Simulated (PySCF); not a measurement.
LrO₂⁻, singlet: structure and spectrum

Method: PBE0/[Lr Stuttgart RSC 1997 with ECP60, O def2-SVP], scalar-relativistic core potentials, density fitting, no spin–orbit coupling, PySCF.

The structure is a minimum.

* Point group: C2v
* Bond lengths: Lr–O 1.918 Å (×2)
* Bond angles: O–Lr–O 108.2°
* Rotational symmetry number: 2
* Highest occupied level: -0.24 eV
* Dipole moment about the centre of mass: 9.00 D
* Rotational constants: 0.468, 0.2183, 0.1489 cm⁻¹
* Lowest empty level: 1.89 eV
* Principal quadrupole moments (Buckingham, traceless) about the centre of mass: -21.13, 2.02, 19.11 D Å
* Heat capacity Cp at 298.15 K: 47.7 J/(mol K)
* Entropy at 298.15 K and 1 bar: 285.2 J/(mol K)
* Principal polarisabilities: 55.9, 77.9, 87.0 bohr³
* Zero-point energy: 9.8 kJ/mol
* Enthalpy at 298.15 K above 0 K: 11.82 kJ/mol

Harmonic modes (masses in u: Lr 262.110, O 15.995):
| symmetry | ω (cm⁻¹) | IR (km/mol) | type |
| --- | --- | --- | --- |
| a1 | 245 | 5.0 | bend |
| b2 | 660 | 188 | stretch |
| a1 | 731 | 58.0 | stretch |

In C2v the vibrations span 2a1 + b2. Here b1 is antisymmetric to the molecular plane and b2 lies in it.

Charges (e):
```tsv
atom	Mulliken	Löwdin	polar tensor	Mayer order to Lr1
Lr1	0.08	-0.37	0.87	–
O2,3	-0.54	-0.31	-0.94	2.22
```

Mulliken populations on Lr1 (electrons outside its core potential): s 4.50, p 12.49, d 11.74, f 14.19.

Outer orbital energies (eV). occupied: -6.64, -6.59, -1.87, -1.34, -1.31, -1.26, -1.11, -0.24; empty: 1.89, 2.75, 2.75, 2.83.

Formally Lr is in oxidation state +3, d0. A d0 centre has no lone pair, yet it is C2v rather than linear: covalent bonding through the d orbitals favours lower symmetry. The polar-tensor charge on Lr, 0.87, is far below the formal one.

This need not be the most stable arrangement of these atoms. The lowest empty level of this anion is unbound, so it and the gap depend on the basis. The basis has no diffuse functions, which an anion would want. No spin–orbit coupling is included, which matters more the heavier the element.

The final relaxation and frequency run took about 110 core-seconds on a shared host.
